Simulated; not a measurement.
All-electron atom: the scandium ion Sc3+ in [Ar].

Calculated with a radial shooting solver on a logarithmic mesh with Libxc functionals: non-relativistic Kohn-Sham, TPSS, spin-polarised, spherical densities, point nucleus; meta-GGA in the generalised Kohn-Sham scheme.

Energy parts (hartree):
part                       energy
total                  -759.01088
kinetic                 758.34079
electron-nucleus      -1775.19352
Hartree                 295.96559
exchange-correlation    -38.12374

Orbitals (lengths in bohr, moments of r in powers of bohr; <r^-3> diverges for s and p1/2; r(90%) holds 90 % of the orbital's charge):
| orbital | occ. | eigenvalue (hartree) | <r^-3> | <r> | <r^4> | r(90%) |
|---|---|---|---|---|---|---|
| 1s | 2 | -162.2371 | - | 0.07354 | 0.0001351 | 0.131 |
| 2s | 2 | -18.56339 | - | 0.3455 | 0.03514 | 0.537 |
| 2p | 6 | -15.50033 | 218.0 | 0.3085 | 0.02855 | 0.508 |
| 3s | 2 | -3.17990 | - | 1.061 | 2.645 | 1.58 |
| 3p | 6 | -2.38263 | 25.47 | 1.131 | 3.744 | 1.72 |
| 3d | 0 | -1.18377 | 2.038 | 1.357 | 10.50 | 2.23 |
| 4s | 0 | -0.90122 | - | 2.757 | 105.4 | 3.96 |

The highest occupied level is 3p at -64.835 eV. Virial ratio -V/T = 2.00088. The electron density at the nucleus is 6187 e/bohr^3. Summed over all electrons, <r^2> = 12.54 bohr^2, which gives a Langevin (diamagnetic) susceptibility term of -9.93 x 10^-6 cm^3/mol.

The calculation behind this needed 0.1 s (wall time) on one thread (processor not recorded).
